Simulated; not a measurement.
Results of a calculation; reference values are marked as such.
A nucleus of charge 88.5 with 86 electrons, configuration [Rn]. Code: a radial shooting solver on a logarithmic mesh with Libxc functionals. Model: scalar-relativistic Kohn-Sham, PBE, spin-polarised, spherical densities, point nucleus.

Normalised radial functions P(r) = r R(r), r in bohr:

r,5p,6s
0.0006556,0.0022,0.0421
0.0008814,0.0036,0.0515
0.001185,0.0057,0.0624
0.001593,0.0092,0.0746
0.002142,0.0149,0.0878
0.00288,0.0238,0.1009
0.003872,0.0378,0.1119
0.005206,0.0594,0.1178
0.006999,0.0918,0.1140
0.00941,0.1382,0.0949
0.01265,0.2004,0.0549
0.01701,0.2746,-0.0081
0.02287,0.3452,-0.0866
0.03075,0.3780,-0.1566
0.04134,0.3200,-0.1758
0.05558,0.1225,-0.1006
0.07472,-0.1971,0.0674
0.1005,-0.4820,0.2287
0.1351,-0.4584,0.2098
0.1816,0.0176,-0.0569
0.2442,0.6231,-0.3322
0.3256,0.6878,-0.2370
0.4378,-0.0588,0.2343
0.5886,-1.0142,0.5212
0.7914,-1.3241,0.1559
1.064,-0.9052,-0.5620
1.431,-0.3607,-0.9426
1.923,-0.0813,-0.7657
2.586,-0.0092,-0.3653
3.477,-0.0004,-0.1003
4.674,0.0000,-0.0142
6.284,0.0000,-0.0008

5p: eigenvalue -184.34 eV, 3 radial nodes at r = 0.0628, 0.180, 0.430 bohr, <r> = 0.815 bohr, 90 % of the charge inside 1.16 bohr. 6s: eigenvalue -54.540 eV, 5 radial nodes at r = 0.0165, 0.0672, 0.173, 0.383, 0.846 bohr, <r> = 1.63 bohr, 90 % of the charge inside 2.31 bohr.

The run behind this took 0.36 s on one thread (processor not recorded).
